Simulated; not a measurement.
Results of a calculation; reference values are marked as such.
Nd47+, 13 electrons, occupied as [Ne] 3s2 3p1 (the NIST ground configuration). Code: a radial shooting solver on a logarithmic mesh with Libxc functionals. Model: Dirac Kohn-Sham, PBEsol, spin-unpolarised, spherical densities, finite nucleus; open shells fill j = l - 1/2 first; Fermi nuclear charge, rms radius 4.9123 fm.

Unscreened Slater integrals over Kohn-Sham orbitals (eV). Large and small components are both included. Empty in this configuration: 3p3/2.

| integral | value |
|---|---|
| F0(3p1/2,3p1/2) | 108.44 |
| F0(3p1/2,3s1/2) | 104.94 |
| G1(3p1/2,3s1/2) | 65.770 |
| F0(3p1/2,2p3/2) | 142.19 |
| G2(3p1/2,2p3/2) | 15.743 |
| F0(3p1/2,2p1/2) | 144.33 |
| G0(3p1/2,2p1/2) | 15.786 |
| F0(3p1/2,3p3/2) | 106.21 |
| G2(3p1/2,3p3/2) | 52.295 |
| F0(3s1/2,3s1/2) | 102.15 |
| F0(3s1/2,2p3/2) | 133.50 |
| G1(3s1/2,2p3/2) | 13.862 |
| F0(3s1/2,2p1/2) | 135.14 |
| G1(3s1/2,2p1/2) | 14.110 |
| F0(3s1/2,3p3/2) | 103.01 |
| G1(3s1/2,3p3/2) | 66.326 |
| F0(2p3/2,2p3/2) | 278.42 |
| F2(2p3/2,2p3/2) | 132.86 |
| F0(2p3/2,2p1/2) | 288.29 |
| G2(2p3/2,2p1/2) | 131.08 |
| F0(2p3/2,3p3/2) | 137.52 |
| F2(2p3/2,3p3/2) | 36.199 |
| G0(2p3/2,3p3/2) | 14.445 |
| G2(2p3/2,3p3/2) | 15.961 |
| F0(2p1/2,2p1/2) | 299.63 |
| F0(2p1/2,3p3/2) | 139.46 |
| G2(2p1/2,3p3/2) | 15.643 |
| F0(3p3/2,3p3/2) | 104.17 |
| F2(3p3/2,3p3/2) | 52.034 |

Run time: the run behind this took 0.09 s on one thread (processor not recorded).
